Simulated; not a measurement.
`CN(C)BF` → `[CH2]N(C)BF`• + H• at 500 K and 1 bar (homolysis of the C–H bond).

Calculated with an electronic-structure code (gas phase, PBE0-D4/def2-TZVP geometries, no zero-point term in ΔE). CBS: MP2 limit from def2 TZ/QZ plus the TZ coupled-cluster correction, frozen cores. This one scheme is used for every species, atoms too. Open shells (•) are unrestricted, without spin–orbit coupling. Each species was taken in one conformer, which may not be the lowest.

```csv
species,CCSD(T)/CBS energy (Eh),H − E (kJ/mol),S (J/(mol·K))
`CN(C)BF`,-259.69840,302.9,377.4
`[CH2]N(C)BF`•,-259.03466,266.1,391.1
H•,-0.50000,10.4,125.5
```

H − E and S are ideal-gas, rigid-rotor, harmonic terms from PBE0-D4/def2-TZVP, for one conformer and one mirror image of each species, with the whole ground term of open shells counted as degenerate. 1 Eh = 2625.50 kJ/mol, R = 8.31446 J/(mol·K).

**Question.** By hand: ΔE, ΔH, ΔS and ΔG.

**Answer.** ΔE = (-259.03466) + (-0.50000) − (-259.69840) = 0.16374 Eh = 429.9 kJ/mol. Δ(H − E) = 266.1 + 10.4 − 302.9 = -26.4, so ΔH = 403.5 kJ/mol. ΔS = 391.1 + 125.5 − 377.4 = 139.2 J/(mol·K). ΔG = 403.5 − 500 × (139.2)/1000 = 333.9 kJ/mol.

**Question.** By hand: the equilibrium constant, and the temperature at which ΔG would vanish if ΔH and ΔS stayed fixed.

**Answer.** log₁₀ K = −ΔG/(RT ln 10) = -34.9. ΔG = 0 at ΔH/ΔS = 2899 K, far beyond where these terms or the molecules hold.

The number of gas molecules changes by +1, which sets the sign of ΔS. A doubt of 5 kJ/mol in ΔE shifts log₁₀ K by 0.5 here. Other conformers and mirror images would add mixing entropy, several J/(mol·K) or more a flexible species. These are equilibria of isolated gas molecules and say nothing of rates. Largest T1 diagnostic: 0.015 (customary marks: 0.02 for closed shells, 0.045 for open ones).

Wall times of runs on species here (11 to 12 atoms): PBE0-D4/def2-TZVP relaxation (2 runs), 10 to 28 s each; PBE0-D4/def2-TZVP vibrational analysis (2 runs), 86 s to 2.6 min each. They ran on 4 threads of Intel Xeon 6975P-C (where recorded). Some hosts were shared, and the program was a development build.
